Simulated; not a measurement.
Input (RI-MP2/aug-cc-pVTZ):
A basis named .json is the Basis Set Exchange file of that set.

Input:
```yaml
crystal:
  periodic: [false, false, false]
  atoms:
    - {symbol: O, position_ang: [-1.08396401, -0.68875918, -0.14388065]}
    - {symbol: C, position_ang: [-0.05368150, 0.01001548, 0.00447233]}
    - {symbol: O, position_ang: [-0.24401730, 1.19658453, 0.32287183]}
    - {symbol: O, position_ang: [1.14037887, -0.53279095, -0.17912323]}
    - {symbol: H, position_ang: [1.82290855, 0.13963195, -0.02577764]}
basis:
  gaussian:
    orbitals: aug-cc-pVTZ
    fitting: {mean_field: def2-universal-jkfit, correlation: aug-cc-pVTZ-RIFIT.json}
magnetization: {spin_polarized: true, initial_magnetization: 1}
correlation: {method: mp2, electrons: outside_noble_gas}
```

End of the output:

```
integrals: 0.15 GiB planned
324 factors; integrals over basis functions are off by at most 8.2e-1 eV
470 factors; integrals over basis functions are off by at most 5.1e-1 eV
mean field: 0.51 GiB planned
mean field evaluation 1: about -7156.0916 eV, gradient 2.8e1 eV
mean field evaluation 2: about -7158.3558 eV, gradient 1.6e1 eV
mean field evaluation 4: about -7159.2023 eV, gradient 1.6e0 eV
mean field evaluation 8: about -7159.1904 eV, gradient 6.9e-1 eV
mean field evaluation 16: about -7158.0645 eV, gradient 6.7e0 eV
mean field evaluation 32: about -7159.6084 eV, gradient 1.8e0 eV
mean field -7159.65563920 eV, -263.1124917516 hartree, gradient 2.0e-6 eV, S^2 0.761223; 7 other end points of the search recorded, 0 dependent functions left out
4 core orbitals not correlated
reference -7159.65563920 eV, -263.1124917516 hartree; 12, 11 occupied and 191, 192 virtual orbitals, 470 factors
second order -22.34074275 eV of doubles, -0.00000000 eV of singles
Total energy: -7181.99638195 eV, -263.9334989048 hartree
```

It need not be the lowest isomer of its formula.
